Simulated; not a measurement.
`CB(F)C[SiH3]` + CH₄ → `CB(C)C[SiH3]` + H–F at 600 K and 1 bar (formal exchange of groups at a B–F bond).

Computed with an electronic-structure code on PBE0-D4/def2-TZVP structures; ΔE is electronic, products minus reactants. CBS: MP2 limit from def2 TZ/QZ plus the TZ coupled-cluster correction, frozen cores. This one scheme is used for every species. Each species was taken in one conformer, which may not be the lowest.

| species | CCSD(T)/CBS energy (Eh) | H − E (kJ/mol) | S (J/(mol·K)) |
| --- | --- | --- | --- |
| `CB(F)C[SiH3]` | -494.66719 | 321.1 | 474.0 |
| CH₄ | -40.46206 | 140.4 | 215.7 |
| `CB(C)C[SiH3]` | -434.67777 | 419.6 | 506.8 |
| H–F | -100.39570 | 42.3 | 194.0 |

H − E and S are ideal-gas, rigid-rotor, harmonic terms from PBE0-D4/def2-TZVP, for one conformer and one mirror image of each species. 1 Eh = 2625.50 kJ/mol, R = 8.31446 J/(mol·K).

Question: By hand: ΔE, ΔH, ΔS and ΔG.

Answer: ΔE = (-434.67777) + (-100.39570) − (-494.66719) − (-40.46206) = 0.05578 Eh = 146.5 kJ/mol. Δ(H − E) = 419.6 + 42.3 − 321.1 − 140.4 = 0.4, so ΔH = 146.9 kJ/mol. ΔS = 506.8 + 194.0 − 474.0 − 215.7 = 11.1 J/(mol·K). ΔG = 146.9 − 600 × (11.1)/1000 = 140.2 kJ/mol.

Question: By hand: the equilibrium constant, and the temperature at which ΔG would vanish if ΔH and ΔS stayed fixed.

Answer: log₁₀ K = −ΔG/(RT ln 10) = -12.2. ΔG = 0 at ΔH/ΔS = 13234 K, far beyond where these terms or the molecules hold.

The number of gas molecules stays the same, so ΔS is small and ΔH decides. A doubt of 5 kJ/mol in ΔE shifts log₁₀ K by 0.4 here. Other conformers and mirror images would add mixing entropy, several J/(mol·K) or more a flexible species. Modes under 60 cm⁻¹, often nearly free rotors, make the harmonic entropy too high. These are equilibria of isolated gas molecules and say nothing of rates. Largest T1 diagnostic: 0.012 (customary marks: 0.02 for closed shells, 0.045 for open ones).

Wall-clock times of runs on species here (2 to 16 atoms): PBE0-D4/def2-TZVP relaxation (4 runs), 0.76 s to 2.2 min each; PBE0-D4/def2-TZVP vibrational analysis (4 runs), 1.2 s to 4.9 min each. They ran on 2 to 4 threads of Arm Neoverse V1 or Intel Xeon 6975P-C (where recorded). Some hosts were shared, so the times are rough. The program was a development build.
